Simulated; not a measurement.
Consider the isomerisation: `C=C[SiH2]N[SiH3]` → `C=N[SiH](C)[SiH3]`.

Isolated molecules relaxed with PBE0-D4/def2-TZVP; ΔE leaves out vibrations. CCSD(T)/CBS adds triple-zeta CCSD(T) − MP2 to the extrapolated MP2 energy (def2 sets, frozen cores). Functionals use def2-TZVPP. B3LYP here is the variant with VWN-RPA as its local correlation; programs differ in this. Each species was taken in one conformer, which may not be the lowest.

```tsv
level	ΔE (kJ/mol)	difference from CCSD(T)/CBS
PBE-D4	56.1	-32.1
r2SCAN-D4	72.5	-15.7
PBE0-D4	67.5	-20.7
B3LYP-D4	77.3	-10.9
ωB97X-V	76.8	-11.4
ωB97M-V	86.0	-2.2
B2PLYP	84.1	-4.1
PBE	57.0	-31.2
r2SCAN	72.8	-15.4
PBE0	68.5	-19.7
B3LYP	78.5	-9.7
HF/def2-TZVPP	100.8	12.6
MP2/def2-TZVPP	92.0	3.8
SCS-MP2/def2-TZVPP	92.3	4.1
CCSD/def2-TZVPP	86.8	-1.4
CCSD(T)/def2-TZVPP	83.4	-4.8
HF/def2-QZVPP	102.7	14.5
MP2/def2-QZVPP	95.4	7.2
SCS-MP2/def2-QZVPP	95.6	7.4
HF/CBS(def2)	102.9	14.7
MP2/CBS(def2)	96.8	8.6
CCSD/CBS(def2)	91.6	3.4
CCSD(T)/CBS	88.2	0
```

Largest T1 diagnostic among the species: 0.013.

In def2-TZVPP, CCSD(T) changes the Hartree–Fock value by −17.4 kJ/mol (the triples alone add −3.4 kJ/mol) and MP2 changes it by −8.7 kJ/mol. From PBE to PBE0 (25 % exact exchange), in def2-TZVPP and without D4, ΔE moves by +11.5 kJ/mol.

CCSD(T)/CBS has its own doubt, a few kJ/mol and more with outer-core shells, so smaller differences from it don't rank the levels.

Wall-clock times of runs on species here (14 atoms): PBE-D4/def2-TZVPP single point (2 runs), 2.8 to 5.5 s each; B3LYP-D4/def2-TZVPP single point (2 runs), 5.5 to 12 s each; MP2/def2-QZVPP single point (2 runs), 27 to 60 s each; CCSD(T)/def2-TZVPP single point (2 runs), 11 to 22 min each. They ran on 4 threads of Arm Neoverse N1 or Arm Neoverse V2. The hosts were shared, and the program was a development build.
